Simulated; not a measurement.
Consider the germylene formation by 1,1-elimination: `C[SiH2][GeH2][CH3]` → `C[SiH2]C` + `[GeH2]`.

Isolated molecules relaxed with PBE0-D4/def2-TZVP; ΔE leaves out vibrations. CCSD(T)/CBS is the MP2 limit (def2-TZVPP, def2-QZVPP) plus CCSD(T) − MP2 in def2-TZVPP, frozen cores. For Ge outer-core shells are correlated without core-valence functions, which leaves a few kJ/mol of doubt a bond. Scalar relativity is left out up to krypton. Each species was taken in one conformer, which may not be the lowest.

```
             species  CCSD/def2-TZVPP energy (Eh)
`C[SiH2][GeH2][CH3]`                  -2446.72323
          `C[SiH2]C`                   -369.92669
            `[GeH2]`                  -2076.73164
```

Work out ΔE.

ΔE = (-369.92669) + (-2076.73164) − (-2446.72323) = 0.06490 Eh = +1.77 eV. CCSD(T)/CBS gives +1.79 eV.

Largest T1 diagnostic among the species: 0.012.

In def2-TZVPP, CCSD(T) changes the Hartree–Fock value by +0.46 eV (the triples alone add +0.07 eV) and MP2 changes it by +0.61 eV. From PBE to PBE0 (25 % exact exchange), in def2-TZVPP and without D4, ΔE moves by +0.08 eV. The D4 term adds +0.14 eV with B3LYP and +0.08 eV with PBE0; it sums over pairs of atoms, weighted by their polarisabilities, and B3LYP, whose exchange is more repulsive, gets the larger term.

B3LYP here is the variant with VWN-RPA as its local correlation; programs differ in this.

Wall times of runs on species here (3 to 14 atoms): PBE0-D4/def2-TZVPP single point (3 runs), 0.55 to 2.4 s each on 2 threads, plus one NVIDIA H100 GPU for one of the runs; PBE0-D4/def2-TZVP vibrational analysis (2 runs), 3 to 87 s each on 2 threads. The processor was AMD EPYC 7R13 (where recorded). Some hosts and some GPUs were shared with other jobs. The program was a development build.
